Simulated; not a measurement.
A set of 12 reactions (ligand exchange), with CCSD(T)/CBS values in kJ/mol:

| reaction | ΔE |
| --- | --- |
| `C=C[SiH2][SiH2]Cl` + `BN` → `BN[SiH2]C=C` + `[SiH3]Cl` | -45.1 |
| `[SiH3]O[Si]S` + `[OH][Zn][O][SiH3]` → `[SiH3][O][Zn][O][SiH3]` + `O[Si]S` | -6.0 |
| `[CH3][SnH2][SiH2]Cl` + H–F → `[CH3][SnH2][SiH2]F` + HCl | -23.6 |
| `N=[CH][AlH][CH2][SiH3]` + `C=C(F)S` → `C=C(F)S[SiH3]` + `[CH3][AlH][CH]=N` | -49.6 |
| `F[SiH]([SiH3])[SiH3]` + `N[SiH](Cl)Cl` → `[SiH3]N[SiH](Cl)Cl` + `F[SiH2][SiH3]` | -55.7 |
| `BC(O)(F)Cl` + `O[SiH](S)Cl` → `BO[SiH](S)Cl` + `OC(F)Cl` | -159.6 |
| `[NH2][SnH2][Cl]` + HCl → `[Cl][SnH2][Cl]` + NH₃ | -85.7 |
| `P[SiH2][AlH][Cl]` + HCl → `P[SiH2]Cl` + `[AlH2][Cl]` | -81.5 |
| `C[O][In]([OH])[Br]` + NH₃ → `[NH2][In]([OH])[Br]` + CH₃OH | 8.5 |
| `F[SiH2]N[SiH2]Cl` + `C=CCN` → `C=CCN[SiH2]Cl` + `N[SiH2]F` | -7.5 |
| `SB[SiH2][SeH]` + H₂Se → `[SeH][SiH2][SeH]` + `BS` | -74.6 |
| `OB([SiH3])Cl` + HCl → `[SiH3]B(Cl)Cl` + H₂O | 49.8 |

Computed with an electronic-structure code on PBE0-D4/def2-TZVP structures; ΔE is electronic, products minus reactants. CCSD(T)/CBS is the MP2 limit (def2-TZVPP, def2-QZVPP) plus CCSD(T) − MP2 in def2-TZVPP, frozen cores. This one scheme is used for every species. DFT in def2-TZVPP. B3LYP here is the variant with VWN-RPA as its local correlation; programs differ in this. def2 core potentials past Kr. For Br, In, Se, Sn outer-core shells are correlated without core-valence functions, which leaves a few kJ/mol of doubt a bond. Scalar relativity is left out up to krypton. Each species was taken in one conformer, which may not be the lowest. Close contacts that the SMILES don't draw, and that count in the energies: O···B 1.81 Å in `BC(O)(F)Cl`.

Give the mean, mean absolute and largest difference (level minus CCSD(T)/CBS, kJ/mol) for: PBE-D4, r2SCAN-D4, PBE0-D4, B3LYP-D4, ωB97M-V, PBE, PBE0, B3LYP, HF/def2-TZVPP, CCSD(T)/def2-TZVPP, SCS-MP2/def2-QZVPP, HF/CBS(def2), MP2/CBS(def2), CCSD/CBS(def2). (An estimate is asked.)

Computed: 
| level | mean | mean absolute | largest |
| --- | --- | --- | --- |
| PBE-D4 | 7.6 | 8.4 | 24.1 |
| r2SCAN-D4 | 2.1 | 4.0 | 9.8 |
| PBE0-D4 | 4.1 | 6.0 | 17.0 |
| B3LYP-D4 | 0.1 | 3.7 | -7.8 |
| ωB97M-V | -1.1 | 2.7 | -8.4 |
| PBE | 6.8 | 7.8 | 23.8 |
| PBE0 | 3.4 | 5.4 | 16.5 |
| B3LYP | -1.1 | 4.1 | -12.9 |
| HF/def2-TZVPP | -11.0 | 14.0 | -43.0 |
| CCSD(T)/def2-TZVPP | 1.1 | 2.6 | 6.1 |
| SCS-MP2/def2-QZVPP | -3.9 | 4.2 | -11.3 |
| HF/CBS(def2) | -11.6 | 14.7 | -44.7 |
| MP2/CBS(def2) | -3.1 | 4.6 | -10.6 |
| CCSD/CBS(def2) | -1.6 | 2.0 | -5.6 |

The largest T1 diagnostic in the set is 0.016, for `[OH][Zn][O][SiH3]` (customary mark 0.02).

CCSD(T)/CBS is a level of theory with its own doubt, and the functionals carry their triple-zeta basis error, so these figures describe this set and don't rank the functionals.

Wall-clock times of runs on species here (2 to 14 atoms): PBE-D4/def2-TZVPP single point (44 runs), 0.2 to 23 s each on 2 to 4 threads, plus one NVIDIA H100 GPU for 2 of the runs; B3LYP-D4/def2-TZVPP single point (44 runs), 0.25 to 16 s each on 2 to 4 threads, plus one NVIDIA H100 GPU for 2 of the runs; MP2/def2-QZVPP single point (29 runs), 4.2 to 43 s each on 2 to 4 threads, plus one NVIDIA H100 GPU for 3 of the runs; PBE0-D4/def2-TZVP vibrational analysis (36 runs), 0.8 s to 5 min each on 2 to 4 threads, plus one NVIDIA H100 GPU for 2 of the runs. They ran on various AMD EPYC, Arm Neoverse and Intel Xeon processors (where recorded). Some hosts and some GPUs were shared, and the program was a development build.
